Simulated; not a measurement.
Program: an electronic-structure code.

The input (input.yaml):

```yaml
crystal:
  lattice:
    - [6.02765, 0.0, 0.0]
    - [0.0, 6.02765, 0.0]
    - [0.0, 0.0, 6.02765]
  atoms:
    - { symbol: O, position: [0.02819142, 0.13748636, 0.34980805] }
    - { symbol: H, position: [-0.12709805, 0.15883718, 0.30350597] }
    - { symbol: H, position: [0.01118909, 0.03813006, 0.46797608] }
    - { symbol: O, position: [0.71424188, 0.70576192, 0.72973684] }
    - { symbol: H, position: [0.72272727, 0.80645527, 0.60246765] }
    - { symbol: H, position: [0.72765312, 0.8046411, 0.85955957] }
    - { symbol: O, position: [0.56834452, 0.3100756, 0.30006949] }
    - { symbol: H, position: [0.44264732, 0.31590898, 0.40231004] }
    - { symbol: H, position: [0.50107568, 0.2147575, 0.18661291] }
    - { symbol: O, position: [0.68799433, 0.82105245, 0.25729456] }
    - { symbol: H, position: [0.53896344, 0.89675391, 0.21256461] }
    - { symbol: H, position: [0.64742358, 0.66248269, 0.28922497] }
    - { symbol: O, position: [0.32616411, 0.04582818, 0.01081689] }
    - { symbol: H, position: [0.24618393, -0.0976706, -0.0315242] }
    - { symbol: H, position: [0.20561009, 0.08425648, 0.12371831] }
    - { symbol: O, position: [0.33349734, 0.4010378, 0.65819611] }
    - { symbol: H, position: [0.46058131, 0.48695266, 0.72335533] }
    - { symbol: H, position: [0.31470571, 0.27342004, 0.75713594] }
    - { symbol: "N", position: [0.12790662, 0.65059719, 0.05162055] }
    - { symbol: H, position: [-0.01920246, 0.69819514, 0.12016934] }
    - { symbol: H, position: [0.11642547, 0.54547673, -0.08132999] }
    - { symbol: H, position: [0.2162905, 0.57423231, 0.16916162] }
basis:
  ecutwfc: 420.0
kpoints:
  mp_grid: { grid: [1, 1, 1] }
hamiltonian:
  xc: pbe
  dispersion: d3bj
scf:
  occupations: { method: fermi_dirac, width: 0.05 }
  lower_state_search: "off"
  max_iter: 64
md:
  timestep: 0.5
  n_steps: 25
  ensemble: nve
  temperature: 400.0
  initial_velocities: maxwell_boltzmann
  seed: 400112
  friction: 0.01
  pressure: 0.0
  fix_cell: [shape]
```

Launched with:

```bash
$ dft run input.yaml --threads 1 --pin off --max-ram 3072MiB --backend cpu --events-out ev --progress --plain --runs-dir out
```

What does the program answer?

The program refused the input.

```
Error: 3 input errors — fix all and re-run
  1. invalid value for `md.friction`: only applies to ensemble: nvt_langevin or npt_langevin — drop it or switch ensemble
  2. invalid value for `md.pressure`: only applies to ensemble: npt_langevin — drop it or switch ensemble
  3. invalid value for `md.fix_cell`: only applies to ensemble: npt_langevin — drop it or switch ensemble
```

Timing: the PBE-D3(BJ) dynamics run behind this (22 atoms in its input) lasted 0.03 s of wall time on one thread of Arm Neoverse V1. The host was shared, so the time is rough. The program was a development build.
